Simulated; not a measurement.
**BrGeH5Si: structure from calculated spectroscopic constants**

These gas-phase data were calculated for one isomer of BrGeH5Si at PBE0-D3(BJ)/def2-SVP (harmonic, unscaled wavenumbers; equilibrium rotational constants with average atomic masses):

| Item | Value |
| --- | --- |
| rotational constants | 8.348, 0.9089, 0.8363 GHz |
| all wavenumbers above 1500 cm⁻¹ | 2246, 2234, 2170, 2166, 2150 |
| dipole moment | 1.40 D (PBE0/def2-TZVPD) |

Candidates:

(1) `[GeH3][SiH2]Br`, a singlet
(2) `[SiH3][GeH2][Br]`, a singlet

**Question.** Assign the data to one candidate and say why. Where the bands don't settle it, estimate the moments of inertia from typical bond lengths.

**Answer.** Candidate (1). The rotational constants decide: (2) would give 5.298, 1.387, 1.13 GHz.

The same quantities for all candidates:

|  | rotational constants (GHz) | wavenumbers above 1500 cm⁻¹ | dipole (D) | E above the lowest, PBE0-D3(BJ)/def2-SVP (kcal/mol) |
| --- | --- | --- | --- | --- |
| (1) | 8.348, 0.9089, 0.8363 | 2246, 2234, 2170, 2166, 2150 | 1.40 | 0.0 |
| (2) | 5.298, 1.387, 1.13 | 2255, 2246, 2227, 2163, 2153 | 2.11 | 1.6 |

Harmonic stretches to hydrogen usually lie a few per cent above observed fundamentals. Programs: an electronic-structure code.

Cost: 6 timed runs behind this (inputs of 8 atoms) took 6 to 67 s of wall time each (median 13 s), on 2 threads of Intel Xeon Platinum 8488C (Sapphire Rapids). Launch command: `dft run input.yaml --threads 2 --pin off --max-ram 4350MiB --events-out events.jsonl --progress --plain --runs-dir runs`. The hosts were shared with other jobs. The program was a development build.
